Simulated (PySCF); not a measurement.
Si(OH)2(SH)2 (H₄O₂S₂Si), SMILES S[Si](O)(O)S. Atoms are numbered in the order given.

```xyz
9

O      1.5017    -0.8706     0.7635
Si     0.1780    -0.3266    -0.0633
O     -0.1518    -1.4857    -1.2023
S     -1.6172    -0.0924     1.0924
S      0.6951     1.6105    -0.8088
H      1.5138    -1.8174     0.9559
H     -0.8716    -1.3118    -1.8206
H     -1.1648     0.9935     1.7606
H      1.9862     1.2702    -1.0366
```
Charge 0, spin multiplicity 1.

Geometry optimised at B3LYP-D3(BJ)/def2-SVP. One conformer was computed; it need not be the lowest.

Computed with PBE/def2-TZVP in PySCF.

ESP charges are fitted to the potential on shells at 1.4 to 2.0 van der Waals radii. Atomic charges (e):

```json
[
 {"atom": "O1", "meta-Löwdin": "-0.72", "Mulliken": "-0.46", "ESP fit": "-0.63", "IAO": "-0.77"},
 {"atom": "Si2", "meta-Löwdin": "1.12", "Mulliken": "0.55", "ESP fit": "0.43", "IAO": "1.23"},
 {"atom": "O3", "meta-Löwdin": "-0.73", "Mulliken": "-0.46", "ESP fit": "-0.54", "IAO": "-0.78"},
 {"atom": "S4", "meta-Löwdin": "-0.32", "Mulliken": "-0.31", "ESP fit": "-0.26", "IAO": "-0.34"},
 {"atom": "S5", "meta-Löwdin": "-0.31", "Mulliken": "-0.31", "ESP fit": "-0.33", "IAO": "-0.32"},
 {"atom": "H6", "meta-Löwdin": "0.36", "Mulliken": "0.32", "ESP fit": "0.47", "IAO": "0.37"},
 {"atom": "H7", "meta-Löwdin": "0.36", "Mulliken": "0.32", "ESP fit": "0.41", "IAO": "0.38"},
 {"atom": "H8", "meta-Löwdin": "0.12", "Mulliken": "0.17", "ESP fit": "0.20", "IAO": "0.12"},
 {"atom": "H9", "meta-Löwdin": "0.12", "Mulliken": "0.17", "ESP fit": "0.24", "IAO": "0.12"}
]
```

**Question.** Give the Mayer and Wiberg (Löwdin basis) orders of the bonds. (The exact figures need the calculation; the answer reports its results.)

**Answer.** 
```
bond    Mayer  Wiberg
------  -----  ------
O1–Si2   1.26    1.70
Si2–O3   1.22    1.69
Si2–S4   1.15    1.61
Si2–S5   1.16    1.62
O1–H6    0.87    1.01
O3–H7    0.87    1.01
S4–H8    0.93    1.01
S5–H9    0.93    1.00
```
